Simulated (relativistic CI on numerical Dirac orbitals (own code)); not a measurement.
Pa70+: sensitivity of the levels to the model

Base calculation: Dirac-Coulomb-Breit CI, KLI orbitals optimised for each configuration, model QED, unscaled Slater integrals.

Configurations in the expansion (outside the closed core [Ne]): 3s2 3p6 3d3, 3s2 3p5 3d4, 3s 3p6 3d4, 3s2 3p6 3d2 4s, 3s2 3p6 3d2 4p, 3s2 3p6 3d2 4d, 3s2 3p5 3d3 4s, 3s2 3p6 3d2 4f, 3s2 3p5 3d3 4p, 3s 3p6 3d3 4s, 3s2 3p6 3d 4s 4p, 3s2 3p6 3d2 5s, 3p6 3d4 4p, 3s 3p6 3d3 4p, 3s2 3p6 3d2 5p, 3s2 3p6 3d 4p 4d, 3s2 3p6 3d2 5d, 3s2 3p6 3d2 5f, 3s2 3p6 3d2 5g, 3s2 3p6 3d2 6s, 3s 3p6 3d2 4s 4p, 3p6 3d5, 3p5 3d6, 3p5 3d5 4s, 3s2 3p6 3d 4s2, 3s2 3p6 4s2 4p, 3s2 3p6 4s2 4d, 3p6 3d4 4s, 3p5 3d4 4s2, 3s2 3p6 3d 4s 4d, 3s2 3p6 4s 4p 4d, 3s2 3p6 4s 4d2, 3s2 3p5 3d 4s2 4d, 3s2 3p6 3d 4p2, 3s2 3p6 4s 4p2, 3s2 3p6 4p3, 3s2 3p6 4p2 4d, 3s2 3p5 3d 4s 4p2, 3s2 3p6 3d 4d2, 3s2 3p6 4p 4d2, 3s2 3p6 4d3, 3s2 3p5 3d 4s 4d2, 3s 3p6 3d2 4s2, 3s 3p6 3d 4s2 4p, 3s 3p6 3d 4s2 4d. Double excitations out of closed p, d and f shells are left out; levels of such configurations are missing from the list, as are those of other unlisted configurations, and high levels can miss mixing partners. These lack a partner that the ground configuration has and come out too high: 3s2 3p5 3d3 4p.

The lowest level and the first level of each name with at least 55 % of one term (blank where a level has no safe partner in the second run):

| Level | Base (eV) | Shift (eV) |
| --- | --- | --- |
| 3s2 3p6 3d3 2D_3/2 | 0.000 | 0.000 |
| 3s2 3p6 3d3 4F_5/2 | 183.747 | +0.010 |
| 3s2 3p6 3d3 4P_1/2 | 199.041 | +0.008 |
| 3s2 3p6 3d3 4F_7/2 | 378.424 | +0.019 |
| 3s2 3p6 3d3 2H_11/2 | 396.014 | +0.020 |
| 3s2 3p6 3d3 2P_1/2 | 396.647 | +0.017 |
| 3s2 3p6 3d3 2F_7/2 | 409.445 | +0.018 |
| 3s2 3p5 3d4 2K°_15/2 | 759.980 | -0.307 |
| 3s2 3p5 3d4 2I°_13/2 | 773.416 | -0.306 |

At this charge energies of transitions that change n are usually good to better than 1 %, and those within a shell (Δn = 0) to a few per cent.

Q: One thing was changed in a second run, which moved the levels as shown. Which?
A. configuration mixing switched off
B. Breit term removed
C. one mean potential for all configurations
D. QED terms removed

A: C. One mean potential for all configurations. One potential for all configurations removes the relaxation of the orbitals, which moves whole configurations and changes the integrals a little.

LS names give the leading component of a level, which can be under half, so a name can repeat, a term be missing and a line seem to break the LS rules.

Run times: of two timed runs behind this, the shorter took 6.9 s of wall time and the longer 8 s, on one thread of Arm Neoverse N1. The hosts were shared, so the times are rough.
